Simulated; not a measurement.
Spin polarisation of the 5f11 shell in Fm3+. Start: [Rn] 5f(up 5.5, down 5.5); electrons of 5f are moved from spin down to spin up, other shells keep equal spins. Calculated with a radial shooting solver on a logarithmic mesh with Libxc functionals: scalar-relativistic Kohn-Sham, PBE, spin-polarised, spherical densities, finite nucleus; Fermi nuclear charge, rms radius of each element as measured or else 0.836 A^(1/3) + 0.57 fm.

moment (Bohr magnetons)  E - E(0) (eV)  e(5f up) (eV)  e(5f down) (eV)  6p down minus up (eV)
0                                0.000        -34.861          -34.861                  0.000
0.75                            -0.085        -35.084          -34.629                  0.278
1.5                             -0.341        -35.297          -34.387                  0.557
2.25                            -0.768        -35.502          -34.136                  0.836
3                               -1.366        -35.697          -33.874                  1.115

At moment 3 the spin-polarisation energy is -1.366 eV and the 5f exchange splitting 1.823 eV, that is 0.608 eV per Bohr magneton; E = -I m^2/4 would give I = 0.607 eV.

Timing: 5 timed runs behind this needed 0.36 to 0.61 s of wall time each (median 0.39 s), on one thread (processor not recorded).
